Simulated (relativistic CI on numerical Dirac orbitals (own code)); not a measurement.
Radial Dirac CI calculation of Bh²⁷⁺.

Command:

```sh
python run_levels.py task.json out
```

Input:

```
atom Bh  Z=107  charge=27  electrons=80
nucleus A=270  rms_radius_fm=5.9733
hamiltonian dirac-coulomb  breit=on  qed=on  c_scale=1
orbitals kli  potential=per-configuration
slater_scale 1
correlation none
mixing on
grid step=0.0125 r_max=9.3
scf mixing=0.4 start=green max_iterations=150 tolerance=2e-08 node_fill=0.05
configurations
  [Xe] 4f14 5d10 5f 6s
  [Xe] 4f14 5d10 5f2
  [Xe] 4f14 5d10 6s2
end
```

Output:

```
SCF 1: [Xe] 4f14 5d10 5f 6s
 iter      energy (Ha)   residual   last orbital (Ha)
    1    -40942.775866   8.81e+00    -41.70422
    2    -41371.892901   4.23e+00    -32.40080
    3    -41488.241877   4.66e-01    -25.39567
    4    -41490.225489   1.80e-01    -25.59828
    5    -41490.302259   9.95e-02    -25.10302
    6    -41490.381995   7.11e-03    -25.21463
    7    -41490.383580   1.84e-03    -25.22251
    8    -41490.383561   1.19e-04    -25.22031
    9    -41490.383556   2.08e-05    -25.22053
   10    -41490.383555   2.17e-06    -25.22053
   11    -41490.383555   3.32e-07    -25.22053
   12    -41490.383555   3.50e-08    -25.22053
   13    -41490.383555   1.23e-09    -25.22053
SCF 2: [Xe] 4f14 5d10 5f2
 iter      energy (Ha)   residual   last orbital (Ha)
    1    -40932.985232   8.83e+00    -52.81006
    2    -41370.392941   4.23e+00    -36.35878
    3    -41488.139893   4.53e-01    -25.22048
    4    -41489.820675   3.03e-01    -25.65427
    5    -41490.365396   1.80e-02    -24.85135
    6    -41490.365759   4.79e-03    -24.82159
    7    -41490.366717   1.63e-04    -24.82005
    8    -41490.366733   3.94e-05    -24.82011
    9    -41490.366730   7.26e-06    -24.82008
   10    -41490.366729   5.45e-07    -24.82007
   11    -41490.366729   1.77e-08    -24.82007
SCF 3: [Xe] 4f14 5d10 6s2
 iter      energy (Ha)   residual   last orbital (Ha)
    1    -40952.281281   8.77e+00    -41.70422
    2    -41373.130270   4.22e+00    -32.46772
    3    -41488.222544   4.42e-01    -25.47820
    4    -41489.760633   3.03e-01    -25.58257
    5    -41490.296698   1.61e-02    -25.03419
    6    -41490.296923   5.14e-03    -25.01306
    7    -41490.297943   2.15e-04    -25.01181
    8    -41490.297969   1.29e-05    -25.01161
    9    -41490.297968   9.52e-07    -25.01162
   10    -41490.297968   1.53e-07    -25.01162
   11    -41490.297968   1.77e-08    -25.01162
orbital energies (Ha): 5s -47.7444  5p1/2 -44.2089  5p3/2 -38.0422  5d3/2 -32.7245  5d5/2 -31.7329  5f5/2 -25.2555  5f7/2 -25.0040  6s -25.2205
configuration averages (Ha): Dirac-Coulomb, Breit, QED
  5f 6s                       -41490.383555   66.377725   47.855784
  5f2                         -41490.366729   66.351951   47.831439
  6s2                         -41490.297968   66.403910   47.880306
levels: no., configuration, term, J, E (cm-1), weight
   1 5f2                    3H   4                0.0  0.82
   2 5f2                    3F   2            15948.2  0.74
   3 5f 6s                  3F*  2            44970.5  1.00
   4 5f2                    3H   5            46353.2  1.00
   5 5f 6s                  3F*  3            50489.0  0.71
   6 5f2                    1G   4            55167.2  0.45
   7 5f2                    3F   3            55789.4  1.00
   8 5f2                    3P   0            57466.0  0.75
   9 5f2                    3H   6            73780.0  0.58
  10 5f2                    3P   2            78856.1  0.47
  11 5f2                    3P   1            89960.1  1.00
  12 5f 6s                  3F*  4            94282.5  1.00
  13 6s2                    1S   0           104024.0  0.90
  14 5f 6s                  1F*  3           104768.1  0.71
lowest total energy -41376.501568 Ha
end: converged
```

Levels that differ in their count of f electrons can be misplaced by tens of thousands of cm⁻¹.
